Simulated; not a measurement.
Consider the redistribution: `FC[S][AlH][F]` + `OB[SiH3]` → `O[BH][AlH][F]` + `FCS[SiH3]`.

Gas-phase electronic energies from the program, PBE0-D4/def2-TZVP geometries. CCSD(T)/CBS adds triple-zeta CCSD(T) − MP2 to the extrapolated MP2 energy (def2 sets, frozen cores). Functionals use def2-TZVPP. Each species was taken in one conformer, which may not be the lowest. Close contacts that the SMILES don't draw, and that count in the energies: Al···F 1.96 Å in `FC[S][AlH][F]`.

(1) Is it downhill or uphill in electronic energy at CCSD(T)/CBS, and by how much? (Estimate.)

(2) What do these levels give: LDA (SPW92), PBE-D4, r2SCANh-D4, r2SCAN0-D4, ωB97X-V, ωB97M-V, B2PLYP, BLYP, r2SCAN, PBE0, SCS-MP2/def2-TZVPP, MP2/def2-QZVPP? (Best estimate.)

(3) What do rigid-rotor, harmonic-oscillator terms from PBE0-D4/def2-TZVP frequencies (298.15 K, 1 bar) make of the CCSD(T)/CBS value? (Best estimate.)

Largest T1 diagnostic among the species: 0.014.

Answers

(1) The calculation gave: Uphill: ΔE = +92.8 kJ/mol.

(2) The calculation gave: LDA (SPW92) 91.9, PBE-D4 82.6, r2SCANh-D4 96.0, r2SCAN0-D4 95.1, ωB97X-V 89.9, ωB97M-V 92.6, B2PLYP 88.9, BLYP 79.9, r2SCAN 96.5, PBE0 84.7, SCS-MP2/def2-TZVPP 91.0, MP2/def2-QZVPP 93.4 kJ/mol.

(3) The program gave: ΔZPE = -0.1 kJ/mol, ΔH = +93.6 kJ/mol, ΔS = 21 J/(mol·K), ΔG = +87.2 kJ/mol. Modes under 50 cm⁻¹ make the entropy rough.

In def2-TZVPP, CCSD(T) changes the Hartree–Fock value by +10.1 kJ/mol (the triples alone add +1.8 kJ/mol) and MP2 changes it by +10.0 kJ/mol. At CCSD(T), def2-SVP lies +13.7 kJ/mol from the extrapolated value and def2-TZVPP +1.2 kJ/mol.

Wall times of runs on species here (7 to 9 atoms): CCSD(T)/def2-SVP single point (4 runs), 1.1 to 4.5 s each; PBE0-D4/def2-TZVPP single point (4 runs), 1.9 to 4.7 s each; r2SCAN0-D4/def2-TZVPP single point (4 runs), 3.5 to 8 s each; wB97M-V/def2-TZVPP single point (4 runs), 8 to 17 s each; PBE0-D4/def2-TZVP relaxation (4 runs), 19 s to 2 min each; PBE0-D4/def2-TZVP vibrational analysis (4 runs), 57 s to 3 min each. They ran on 2 threads of Arm Neoverse V1. The hosts were shared with other jobs. The program was a development build.
